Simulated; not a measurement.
The samarium ion Sm2+, configuration [Kr] 4d10 4f6 5s2 5p5 6s1 (not the ground configuration).

Calculated with a radial shooting solver on a logarithmic mesh with Libxc functionals: Dirac Kohn-Sham, LDA (Slater exchange, Perdew-Zunger correlation), spin-unpolarised, spherical densities, finite nucleus; open shells fill j = l - 1/2 first; Fermi nuclear charge, rms radius 5.0819 fm.

Energy parts (eV):
total: -283683.87
kinetic: 307485.79
electron-nucleus: -694205.01
Hartree: 109253.76
exchange-correlation: -6218.41

Orbitals (lengths in bohr, moments of r in powers of bohr; <r^-3> diverges for s and p1/2):
orbital  occ.  eigenvalue (eV)      <r>      <r^4>  <r^-3>  small-component weight
1s1/2       2        -46599.46  0.02276  1.321e-06       -                5.30e-02
2s1/2       2        -7627.660  0.09656  0.0002119       -                1.17e-02
2p1/2       2        -7234.551  0.08076  0.0001316       -                1.17e-02
2p3/2       4        -6632.413  0.08738  0.0001697    8882                1.09e-02
3s1/2       2        -1684.407   0.2549   0.008367       -                3.65e-03
3p1/2       2        -1514.700   0.2444   0.007652       -                3.60e-03
3p3/2       4        -1392.829   0.2572   0.009262    1853                3.37e-03
3d3/2       4        -1097.166   0.2287   0.006810   309.4                3.25e-03
3d5/2       6        -1070.664   0.2327   0.007226   277.2                3.19e-03
4s1/2       2        -348.6560   0.5797     0.2102       -                1.15e-03
4p1/2       2        -283.6019   0.5937     0.2418       -                1.08e-03
4p3/2       4        -256.7284   0.6231     0.2930   409.1                1.00e-03
4d3/2       4        -149.4445   0.6657     0.4337   57.33                8.39e-04
4d5/2       6        -144.6500   0.6762     0.4616   50.69                8.18e-04
5s1/2       2         -61.3642    1.395      7.040       -                2.48e-04
5p1/2       2         -43.5291    1.559      11.54       -                1.99e-04
5p3/2       3         -39.7504    1.646      14.35   56.99                1.79e-04
4f5/2       6         -20.9732   0.9579      4.132   6.442                4.48e-04
4f7/2       0         -20.4168   0.9714      4.422   6.216                4.40e-04
6s1/2       1         -15.9515    3.412      239.8       -                4.77e-05

The highest occupied level is 6s1/2 at -15.952 eV. The configuration is held as typed, so some empty levels lie below it. Summed over all electrons, <r^2> = 49.20 bohr^2, which gives a Langevin (diamagnetic) susceptibility term of -39 x 10^-6 cm^3/mol. The density falls to 0.001 e/bohr^3 at r = 4.32 bohr. The electron density at the nucleus is 5.31e+05 e/bohr^3.

Timing: the calculation behind this took 0.17 s (wall time) on one thread (processor not recorded).
